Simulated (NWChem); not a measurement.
```tsv
	SMILES	formula	geometry optimised at
A	I[Se][SiH3]	SiH3SeI	PBE0/def2-SVP
B	Br[Se][SiH3]	SiH3SeBr	PBE0/def2-SVP
C	BrB	BH2Br	PBE0/def2-SVP
D	[SiH3][Se]F	SiH3SeF	PBE0/def2-SVP
```

Question: Rank by static isotropic polarisability, lowest first, as NWChem gives it at PBE/def2-SVPD; def2 core potentials past Kr.

Answer: C (38.6 bohr³), D (60.8 bohr³), B (82.9 bohr³), A (97.0 bohr³)
